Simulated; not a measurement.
The numbers below are computed, except where a source is named.
Species: Gd4+. Configuration: [Xe] 4f5 6p1 (not the ground configuration). Code: a radial shooting solver on a logarithmic mesh with Libxc functionals. Model: Dirac Kohn-Sham, BLYP, spin-unpolarised, spherical densities, point nucleus; open shells fill j = l - 1/2 first.

Unscreened Slater integrals over Kohn-Sham orbitals (hartree). Large and small components are both included. Empty in this configuration: 4f7/2.

integral,value
"F0(6p1/2,6p1/2)",0.29150
"F0(6p1/2,4f5/2)",0.38318
"G2(6p1/2,4f5/2)",0.017028
"F0(6p1/2,5p3/2)",0.35736
"G2(6p1/2,5p3/2)",0.029849
"F0(6p1/2,5p1/2)",0.36004
"G0(6p1/2,5p1/2)",0.021202
"F0(6p1/2,4f7/2)",0.38292
"G4(6p1/2,4f7/2)",0.016000
"F0(4f5/2,4f5/2)",1.2070
"F2(4f5/2,4f5/2)",0.58438
"F4(4f5/2,4f5/2)",0.36882
"F0(4f5/2,5p3/2)",0.74776
"F2(4f5/2,5p3/2)",0.25402
"G2(4f5/2,5p3/2)",0.11591
"G4(4f5/2,5p3/2)",0.093789
"F0(4f5/2,5p1/2)",0.77949
"G2(4f5/2,5p1/2)",0.13450
"F0(4f5/2,4f7/2)",1.2016
"F2(4f5/2,4f7/2)",0.58176
"F4(4f5/2,4f7/2)",0.36716
"G2(4f5/2,4f7/2)",0.58038
"G4(4f5/2,4f7/2)",0.36633
"G6(4f5/2,4f7/2)",0.26417
"F0(5p3/2,5p3/2)",0.61942
"F2(5p3/2,5p3/2)",0.33628
"F0(5p3/2,5p1/2)",0.63461
"G2(5p3/2,5p1/2)",0.34106
"F0(5p3/2,4f7/2)",0.74656
"F2(5p3/2,4f7/2)",0.25556
"G2(5p3/2,4f7/2)",0.11799
"G4(5p3/2,4f7/2)",0.095221
"F0(5p1/2,5p1/2)",0.65147
"F0(5p1/2,4f7/2)",0.77814
"G4(5p1/2,4f7/2)",0.10861
"F0(4f7/2,4f7/2)",1.1963
"F2(4f7/2,4f7/2)",0.57921
"F4(4f7/2,4f7/2)",0.36555
"F6(4f7/2,4f7/2)",0.26360

The calculation behind this needed 0.16 s of wall time on one thread (processor not recorded).
